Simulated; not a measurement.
Ga IV, 28 electrons, occupied as [Ne] 3s2 3p5.5 3d10 4f0.5 (fractional occupations, a model configuration).

Method: scalar-relativistic Kohn-Sham, B86b exchange with PBE correlation, spin-unpolarised, spherical densities, finite nucleus; Fermi nuclear charge, rms radius 3.9973 fm; computed with a radial shooting solver on a logarithmic mesh with Libxc functionals.

Energy parts (eV):
total: -52785.460
kinetic: 53684.846
electron-nucleus: -126026.191
Hartree: 21586.796
exchange-correlation: -2030.912

Orbitals (lengths in bohr, moments of r in powers of bohr):
1s: occ. 2; eigenvalue (eV) -10278.12; <1/r> 31.31
2s: occ. 2; eigenvalue (eV) -1306.318; <1/r> 6.848
2p: occ. 6; eigenvalue (eV) -1143.055; <1/r> 6.717
3s: occ. 2; eigenvalue (eV) -191.0012; <1/r> 2.192
3p: occ. 5.5; eigenvalue (eV) -141.5935; <1/r> 2.042
3d: occ. 10; eigenvalue (eV) -61.0391; <1/r> 1.705
4s: occ. 0; eigenvalue (eV) -40.6765; <1/r> 0.6979
4p: occ. 0; eigenvalue (eV) -30.6914; <1/r> 0.5957
4f: occ. 0.5; eigenvalue (eV) -10.6322; <1/r> 0.2374

The highest occupied level is 4f at -10.632 eV. The configuration is held as typed, so some empty levels lie below it. The electron density at the nucleus is 2.855e+04 e/bohr^3 (large components only). The density falls to 0.001 e/bohr^3 at r = 2.78 bohr. Summed over all electrons, <r^2> = 24.32 bohr^2, which gives a Langevin (diamagnetic) susceptibility term of -19.3 x 10^-6 cm^3/mol.

Time and hardware: the calculation behind this took 0.1 s of wall time on one thread (processor not recorded).
